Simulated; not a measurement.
Values are calculated unless marked as measured or tabulated.
All-electron atom: the neptunium ion Np76+ in [Ne] 3s2 3p5. Code: a radial shooting solver on a logarithmic mesh with Libxc functionals. Model: scalar-relativistic Kohn-Sham, r2SCAN, spin-polarised, spherical densities, finite nucleus; open shells are filled with parallel spins first (spin-orbit coupling, left out, can overturn this in heavy ions); meta-GGA in the generalised Kohn-Sham scheme; Fermi nuclear charge, rms radius 5.7436 fm.

Normalised radial functions P(r) = r R(r), r in bohr:

r           2p up  3s down  3p down
0.0005383  0.0155   0.4153   0.0089
0.0006681  0.0218   0.4805   0.0126
0.0008291  0.0308   0.5535   0.0177
0.001021   0.0429   0.6312   0.0247
0.001267   0.0606   0.7191   0.0349
0.001572   0.0854   0.8128   0.0491
0.001952   0.1203   0.9099   0.0692
0.002403   0.1670   1.0023   0.0959
0.002982   0.2342   1.0909   0.1344
0.003701   0.3271   1.1623   0.1874
0.004593   0.4546   1.2035   0.2600
0.005656   0.6200   1.1987   0.3535
0.007019   0.8477   1.1275   0.4814
0.008711   1.1449   0.9666   0.6463
0.01081    1.5214   0.6953   0.8512
0.01331    1.9619   0.3189   1.0838
0.01652    2.4902  -0.1845   1.3481
0.0205     3.0588  -0.7628   1.6039
0.02545    3.6053  -1.3290   1.7941
0.03133    4.0237  -1.7341   1.8372
0.03889    4.2362  -1.8412   1.6385
0.04826    4.1214  -1.4714   1.1038
0.0599     3.6362  -0.5664   0.2095
0.07434    2.8425   0.7364  -0.9395
0.09153    1.9477   2.0257  -2.0404
0.1136     1.1002   2.9240  -2.8198
0.141      0.4963   3.0242  -2.9375
0.175      0.1691   2.3667  -2.3817
0.2154     0.0433   1.4232  -1.5136
0.2674     0.0069   0.6091  -0.7007
0.3318     0.0006   0.1772  -0.2258
0.4118     0.0000   0.0324  -0.0469

2p up: eigenvalue -25182 eV, 0 radial nodes, <r> = 0.0521 bohr, 90 % of the charge inside 0.0850 bohr. 3s down: eigenvalue -11458.1 eV, 2 radial nodes at r = 0.0153, 0.0661 bohr, <r> = 0.137 bohr, 90 % of the charge inside 0.200 bohr. 3p down: eigenvalue -10354.3 eV, 1 radial node at r = 0.0625 bohr, <r> = 0.139 bohr, 90 % of the charge inside 0.206 bohr.

Time and hardware: the run behind this needed 0.11 s of wall time on one thread (processor not recorded).
